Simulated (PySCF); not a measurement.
C₂H₈BCl₃Si₂, SMILES CB(C)[SiH2][Si](Cl)(Cl)Cl, singlet (GFN2-xTB optimised geometry):

```
16

Si    -1.104     2.049     2.235
Cl     0.689     2.068     3.221
Cl    -1.943     3.867     2.578
Cl    -2.253     0.701     3.255
Si    -0.827     1.403     0.000
B      0.154    -0.306     0.000
C     -0.644    -1.654     0.138
C      1.726    -0.306     0.000
H     -2.183     1.393    -0.581
H     -0.178     2.545    -0.673
H     -1.305    -1.802    -0.716
H     -0.026    -2.545     0.230
H     -1.306    -1.619     1.005
H      2.183    -1.270    -0.210
H      2.052    -0.017     1.002
H      2.164     0.432    -0.671
```

Method: PBE0/def2-TZVP (PySCF).

Q: What are the frontier orbital energies and the dipole moment?

A: HOMO-2 -9.03 eV, HOMO-1 -8.79 eV, HOMO -8.04 eV, LUMO -2.10 eV, LUMO+1 -0.38 eV; dipole moment 2.71 D.

On the same geometry PySCF with PBE/def2-TZVP gives HOMO-2 -7.63 eV, HOMO-1 -7.53 eV, HOMO -6.87 eV, LUMO -2.98 eV, LUMO+1 -1.22 eV; dipole moment 2.56 D.

Meta-Löwdin charges at PBE0/def2-TZVP: Si1 0.77, Cl2 -0.28, Cl3 -0.26, Cl4 -0.28, Si5 0.20, B6 0.08, C7 -0.46, C8 -0.46, H9 -0.06, H10 -0.06, H11 0.14, H12 0.12, H13 0.14, H14 0.12, H15 0.16, H16 0.13.
